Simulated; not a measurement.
**Question.** Name a neutral molecule of B, Br, C, N and H with HOMO–LUMO gap (PBE0/def2-TZVPP) between 7.85 and 8.15 eV and LUMO energy (PBE/def2-TZVPP) between -1.05 and -0.75 eV (PBE0-D4/def2-TZVP geometry).

**Answer.** `BrB1CN1` (8.03 eV, -0.75 eV); `NBCBr` (7.91 eV, -0.85 eV). Other molecules can fit too; these were computed, each in one conformer that needn't be the lowest.

Wall-clock times of runs on species here: PBE0-D4/def2-TZVP vibrational analysis (2 runs), 82 s to 1.7 min each. They ran on 2 to 4 threads of Arm Neoverse V2 (where recorded). Some shared hosts; development build.
